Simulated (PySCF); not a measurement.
trifluoromethane (CHF3), singlet, at a GFN2-xTB geometry. Base run: PySCF with DF-BLYP/cc-pVTZ.

Here is a job for PySCF.
```python
from pyscf import gto, scf, dft

mol = gto.Mole()
mol.atom = '''
    C     0.00184574    0.00147866    0.33702587
    H     0.00789083    0.00632154    1.44084271
    F     0.02727377    1.24268325   -0.13386700
    F     1.06198689   -0.64643979   -0.13124532
    F    -1.09136790   -0.59793163   -0.11966522
'''
mol.basis = 'cc-pvtz'
mol.verbose = 4
mol.symmetry = True
mol.build()

mf = dft.RKS(mol)
mf.xc = 'blyp'
mf = mf.density_fit(auxbasis='def2-universal-jkfit')
mf.kernel()
mf.analyze()
```

Variants of this job, named by their change:

```tsv
change	ΔE vs base (eV)	point group used	SCF cycles	outcome
base	0.00	Cs	8	converged
irrep_nelec = A':20 A":14	24.92	Cs	13	converged
symmetry = off	0.00	C1	8	converged
irrep_nelec = A':24 A":10	-	-	50	not converged
```
